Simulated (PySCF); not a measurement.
Inner-shell spinors of the heavy atoms in SMILES [F][W@OH17]([F])([F])([F])([F])[F], F$_{6}$W

Atoms are numbered as in `[F:1][W@OH17:2]([F:3])([F:4])([F:5])([F:6])[F:7]`.

Method: core levels at PBE0/pcJ-1 (dyall-v2z on W), gas phase, Gaussian nuclear model, PBE0-D3(BJ)/def2-SVP geometry; PySCF integrals, density fitting.

Spinor energies are not binding energies: they lack relaxation and carry the functional's self-interaction error, while the splittings of deep shells compare well with spectra.

(1) List the spinor energies −ε of W2 between 25 eV and 9 keV with their spin–orbit splittings (two-component X2C with spin–orbit coupling (screened-nuclear two-electron part)).

(2) What binding energies does ΔSCF with one localised hole give?

Results:

(1) 
| shell | −ε (eV) | splitting (eV) |
| --- | --- | --- |
| 3s | 2789.2 |  |
| 3p1/2 | 2553.2 | 293.52 |
| 3p3/2 | 2259.7 |  |
| 3d3/2 | 1863.7 | 63.56 |
| 3d5/2 | 1800.1 |  |
| 4s | 589.0 |  |
| 4p1/2 | 490.8 | 68.30 |
| 4p3/2 | 422.5 |  |
| 4d3/2 | 261.05 | 12.74 |
| 4d5/2 | 248.31 |  |
| 4f5/2 | 45.00 | 2.27 |
| 4f7/2 | 42.73 |  |
| 5s | 89.43 |  |
| 5p1/2 | 59.49 | 10.06 |
| 5p3/2 | 49.42 |  |

(2) 
```
atom   line  binding energy (eV)  −ε less binding energy (eV)  partner line (eV)
  W2  4d5/2               252.60                        -4.28       4d3/2 265.33
```

−ε falls short of the binding energy where the functional's self-interaction lifts the orbital by more than relaxation lowers the ion. The partner line adds the orbital splitting. Absolute values are off by a few eV, shifts between compounds are better.

Time and hardware: the PySCF run behind this (7 atoms in its input) needed 38 min on one thread of Arm Neoverse N1, with a peak memory of 1.9 GiB. The host was shared with other jobs.
